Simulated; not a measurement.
All-electron atom: Lv in [Rn] 5f14 6d10 7s2 7p4 (a chosen configuration; the ground configuration is not known). Calculated with a radial shooting solver on a logarithmic mesh with Libxc functionals: Dirac Kohn-Sham, PBE, spin-unpolarised, spherical densities, finite nucleus; open shells are shared between the two j in proportion to 2j + 1; Fermi nuclear charge, rms radius 6.12 fm (estimated from 0.836 A^(1/3) + 0.57 fm).

Radial electron density D(r) = 4 pi r^2 rho(r):

| r (bohr) | D(r) (e/bohr) |
|---|---|
| 0.001338 | 120.6 |
| 0.001843 | 152.9 |
| 0.002559 | 185.6 |
| 0.003524 | 210.8 |
| 0.004853 | 221.7 |
| 0.006736 | 213.4 |
| 0.009277 | 192.8 |
| 0.01278 | 180.5 |
| 0.01774 | 197.9 |
| 0.02442 | 230.3 |
| 0.03363 | 230.5 |
| 0.04669 | 200.1 |
| 0.0643 | 216.3 |
| 0.08855 | 241.7 |
| 0.1229 | 186.5 |
| 0.1693 | 181.2 |
| 0.2331 | 175.7 |
| 0.3236 | 93.67 |
| 0.4457 | 82.98 |
| 0.6137 | 64.32 |
| 0.8452 | 34.92 |
| 1.173 | 20.13 |
| 1.616 | 10.41 |
| 2.225 | 4.488 |
| 3.089 | 1.704 |
| 4.254 | 0.5749 |
| 5.858 | 0.1288 |
| 8.132 | 0.01346 |
| 11.2 | 0.0005168 |

D(r) has 5 maxima, at r = 0.00497, 0.0287, 0.0844, 0.199, 0.456 bohr, and minima at 0.0128, 0.0506, 0.145, 0.389 bohr, inside which lie 2.33, 10.42, 30.32, 63.83 electrons.

Timing: the run behind this took 0.2 s of wall time on one thread (processor not recorded).
